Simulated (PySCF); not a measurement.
PySCF job for Ga2(mu-Cl)2(H)4 (Cl₂Ga₂H₄), SMILES [Cl][GaH2].[Cl][GaH2] (of the two monomers; the molecule is their bridged dimer), neutral, multiplicity 1, PBE-D3(BJ)/def2-SVP. Geometry: PBE-D3(BJ)/def2-SVP. The isomer is the one that the SMILES or the coordinates give; other isomers of the formula were not compared.

```python
import numpy as np
from pyscf import gto, scf, dft, df
from pyscf.hessian import thermo

mol = gto.M(
    atom='''
    Ga    0.00000000   -1.69252463    0.00297172
    Ga    0.00000000    1.69252464    0.00297172
    Cl    1.69734011   -0.00000000   -0.00616843
    H     0.00000001   -2.30821576   -1.43480691
    H    -0.00000000   -2.29218107    1.44754690
    Cl   -1.69734012   -0.00000000   -0.00616843
    H     0.00000001    2.30821576   -1.43480691
    H    -0.00000000    2.29218107    1.44754690
    ''',
    basis='def2-SVP',
    charge=0,
    spin=0,
    max_memory=1600,
    verbose=3,
)
mf = dft.RKS(mol, xc='pbe').density_fit(auxbasis='def2-universal-jkfit')
mf.disp = 'd3bj'
mf.grids.level = 3
mf.conv_tol = 1e-11
mf.max_cycle = 100
mf.kernel()

# [left out here: the lines that compute and print the analytic Hessian (its translational invariance restored by hand, since the grid's response is missing), thermochemistry and intensities]
```

It prints:

```
converged SCF energy = -4770.87494460733

WARN: DFTD3 does not support analytical Hessian, using finite difference


WARN: Mole.unit (angstrom) is changed to Bohr

Mode                                 0                   1                   2
Irrep
Freq [cm^-1]                       -8.6360            128.1361            187.3194
Reduced mass [au]                   8.4311             25.1155             26.5526
Force const [Dyne/A]               -0.0004              0.2430              0.5489
Char temp [K]                     -12.4254            184.3593            269.5109
Normal mode                   x     y     z       x     y     z       x     y     z
       0  Ga                -0.00  0.00  0.04   -0.00 -0.07  0.00    0.05  0.00 -0.00
       1  Ga                -0.00 -0.00  0.04   -0.00  0.07  0.00   -0.05  0.00 -0.00
       2  Cl                -0.00 -0.00 -0.09   -0.06 -0.00 -0.00   -0.00 -0.09  0.00
       3   H                -0.00 -0.12  0.10    0.00 -0.08  0.00   -0.06  0.00  0.00
       4   H                -0.00  0.12  0.10   -0.00 -0.07 -0.00   -0.06  0.00 -0.00
       5  Cl                 0.00  0.00 -0.09    0.06 -0.00 -0.00    0.00  0.09  0.00
       6   H                -0.00  0.12  0.10   -0.00  0.08  0.00    0.06 -0.00 -0.00
       7   H                -0.00 -0.12  0.10   -0.00  0.07 -0.00    0.06  0.00 -0.00
Mode                                 3                   4                   5
Irrep
Freq [cm^-1]                      267.7393            277.4101            286.7416
Reduced mass [au]                  40.3405             28.6986             39.0947
Force const [Dyne/A]                1.7038              1.3012              1.8939
Char temp [K]                     385.2173            399.1314            412.5573
Normal mode                   x     y     z       x     y     z       x     y     z
       0  Ga                 0.00 -0.05  0.00    0.05 -0.00  0.00    0.00  0.04 -0.00
       1  Ga                -0.00 -0.05 -0.00    0.05  0.00  0.00    0.00 -0.04 -0.00
       2  Cl                -0.00  0.10  0.00   -0.10 -0.00  0.00   -0.10 -0.00  0.00
       3   H                 0.00  0.00 -0.02    0.05  0.00 -0.00   -0.00  0.00  0.01
       4   H                -0.00  0.00  0.02    0.05 -0.00  0.00    0.00  0.00 -0.01
       5  Cl                 0.00  0.10  0.00   -0.10  0.00 -0.00    0.10 -0.00  0.00
       6   H                 0.00  0.00  0.02    0.05  0.00  0.00    0.00 -0.00  0.01
       7   H                 0.00  0.00 -0.02    0.05 -0.00  0.00    0.00 -0.00 -0.01
Mode                                 6                   7                   8
Irrep
Freq [cm^-1]                      427.1345            429.7110            436.6704
Reduced mass [au]                   1.0481              1.0080              1.0558
Force const [Dyne/A]                0.1127              0.1097              0.1186
Char temp [K]                     614.5515            618.2585            628.2715
Normal mode                   x     y     z       x     y     z       x     y     z
       0  Ga                 0.00 -0.00 -0.00    0.00  0.00  0.00   -0.00  0.00  0.02
       1  Ga                 0.00  0.00  0.00   -0.00 -0.00 -0.00   -0.00  0.00 -0.02
       2  Cl                -0.00  0.00  0.02   -0.00 -0.00  0.00    0.00 -0.00  0.00
       3   H                -0.49 -0.00  0.00    0.50  0.00 -0.00   -0.00  0.45 -0.18
       4   H                 0.49  0.00 -0.00   -0.50 -0.00  0.00    0.00 -0.45 -0.18
       5  Cl                -0.00 -0.00 -0.02   -0.00  0.00 -0.00    0.00 -0.00 -0.00
       6   H                -0.49 -0.00 -0.00   -0.50  0.00  0.00   -0.00  0.45  0.18
       7   H                 0.49  0.00 -0.00    0.50 -0.00  0.00    0.00 -0.45  0.18
Mode                                 9                  10                  11
Irrep
Freq [cm^-1]                      455.8828            620.4102            671.1012
Reduced mass [au]                   1.1091              1.0585              1.0390
Force const [Dyne/A]                0.1358              0.2401              0.2757
Char temp [K]                     655.9139            892.6321            965.5652
Normal mode                   x     y     z       x     y     z       x     y     z
       0  Ga                -0.00  0.00  0.02   -0.01  0.00  0.00   -0.01 -0.00  0.00
       1  Ga                -0.00 -0.00  0.02    0.01 -0.00  0.00   -0.01 -0.00  0.00
       2  Cl                 0.00 -0.00 -0.03    0.00 -0.02 -0.00    0.00  0.00  0.00
       3   H                -0.00  0.44 -0.18    0.49 -0.00 -0.00    0.49  0.00 -0.00
       4   H                 0.00 -0.44 -0.17    0.49  0.00 -0.00    0.49  0.00  0.00
       5  Cl                -0.00  0.00 -0.03    0.00  0.02 -0.00    0.00 -0.00 -0.00
       6   H                 0.00 -0.44 -0.18   -0.49  0.00  0.00    0.49  0.00  0.00
       7   H                -0.00  0.44 -0.17   -0.49 -0.00  0.00    0.49  0.00 -0.00
Mode                                12                  13                  14
Irrep
Freq [cm^-1]                      679.4848            693.6948           1956.6254
Reduced mass [au]                   1.0249              1.0281              1.0113
Force const [Dyne/A]                0.2788              0.2915              2.2811
Char temp [K]                     977.6274            998.0724           2815.1483
Normal mode                   x     y     z       x     y     z       x     y     z
       0  Ga                -0.00  0.01 -0.00    0.00  0.01 -0.00    0.00  0.00 -0.00
       1  Ga                -0.00  0.01  0.00    0.00 -0.01 -0.00   -0.00  0.00  0.00
       2  Cl                -0.00  0.01 -0.00    0.01  0.00 -0.00   -0.00  0.00  0.00
       3   H                 0.00 -0.46  0.18    0.00 -0.46  0.18   -0.00 -0.18 -0.46
       4   H                 0.00 -0.46 -0.17   -0.00 -0.46 -0.18    0.00 -0.17  0.47
       5  Cl                 0.00  0.01 -0.00   -0.01  0.00 -0.00    0.00  0.00 -0.00
       6   H                 0.00 -0.46 -0.18   -0.00  0.46  0.18    0.00 -0.18  0.46
       7   H                 0.00 -0.46  0.17   -0.00  0.46 -0.18    0.00 -0.17 -0.47
Mode                                15                  16                  17
Irrep
Freq [cm^-1]                     1959.5168           1983.0369           1985.3137
Reduced mass [au]                   1.0115              1.0317              1.0319
Force const [Dyne/A]                2.2884              2.3903              2.3962
Char temp [K]                    2819.3084           2853.1486           2856.4244
Normal mode                   x     y     z       x     y     z       x     y     z
       0  Ga                 0.00  0.01 -0.00    0.00  0.00  0.01   -0.00 -0.00 -0.01
       1  Ga                -0.00 -0.01 -0.00   -0.00  0.00 -0.01    0.00  0.00 -0.01
       2  Cl                 0.00  0.00 -0.00    0.00  0.00 -0.00   -0.00 -0.00 -0.00
       3   H                -0.00 -0.18 -0.46   -0.00 -0.20 -0.45    0.00  0.20  0.45
       4   H                 0.00 -0.17  0.47   -0.00  0.19 -0.45    0.00 -0.19  0.45
       5  Cl                -0.00  0.00 -0.00    0.00  0.00 -0.00    0.00  0.00 -0.00
       6   H                 0.00  0.18 -0.46   -0.00 -0.20  0.45   -0.00 -0.20  0.45
       7   H                -0.00  0.17  0.47   -0.00  0.19  0.45    0.00  0.19  0.45
temperature 298.1500 [K]
pressure 101325.00 [Pa]
Rotational constants [GHz] 2.37670 1.17756 0.80853
Symmetry number 2
Zero-point energy (ZPE) 0.03063 [Eh]   80424.516 [J/mol]
                           tot       elec      trans        rot        vib
Entropy [J/mol/K]       353.922      0.000    175.691    117.004     61.227
Cv [J/mol/K]            100.762      0.000     12.472     12.472     75.819
Cp [J/mol/K]            109.077      0.000     20.786     12.472     75.819
Internal energy [J/mol]                      3718.434   3718.434  91514.255
Internal energy [Eh]   -4770.83726  -4770.87494
Enthalpy [J/mol]                             6197.391   3718.434  91514.255
Enthalpy [Eh]          -4770.83631
Gibbs free energy [J/mol]                  -46184.768 -31166.347  73259.276
Gibbs free energy [Eh] -4770.87650
mode   freq/cm-1   IR/(km/mol)
   1       -8.64         0.453
   2      128.14         0.000
   3      187.32         0.000
   4      267.74       125.556
   5      277.41        36.563
   6      286.74         0.001
   7      427.13         0.000
   8      429.71         0.000
   9      436.67         0.004
  10      455.88        42.363
  11      620.41         0.000
  12      671.10       206.863
  13      679.48       327.511
  14      693.69         0.006
  15     1956.63       119.039
  16     1959.52         0.006
  17     1983.04         0.015
  18     1985.31       318.196
max |gradient| / (hartree/bohr): 0.00016294367753023615
APT charges: [ 1.2115  1.2115 -0.6487 -0.2813 -0.2814 -0.6487 -0.2813 -0.2814]
```

Self-consistency was reached.

Cost: roughly 2.3 core-minutes.
